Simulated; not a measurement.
Results of a calculation; reference values are marked as such.
Species: the molybdenum ion Mo4+. Configuration: [Kr] 4d2 (the NIST ground configuration). Level of theory: Dirac Kohn-Sham, BLYP, spin-unpolarised, spherical densities, finite nucleus; open shells fill j = l - 1/2 first; Fermi nuclear charge, rms radius 4.4091 fm (a radial shooting solver on a logarithmic mesh with Libxc functionals).

Spin-orbit splittings of the eigenvalues, e(l+1/2) - e(l-1/2), with zeta = 2 splitting/(2l+1) and mean radii in bohr:

shell	occ.	splitting (eV)	zeta (eV)	<r> j=l-1/2	<r> j=l+1/2
2p	6	106.6	71.08	0.1307	0.1353
3p	6	17.57	11.71	0.4233	0.4338
3d	10	3.330	1.332	0.4129	0.4164
4p	6	2.688	1.792	1.176	1.202
4d	2	0.3233	0.1293	1.521	1.532

The calculation behind this took 0.27 s (wall time) on one thread of Intel Xeon Platinum 8259CL. The host was shared with other jobs, which can slow a run.
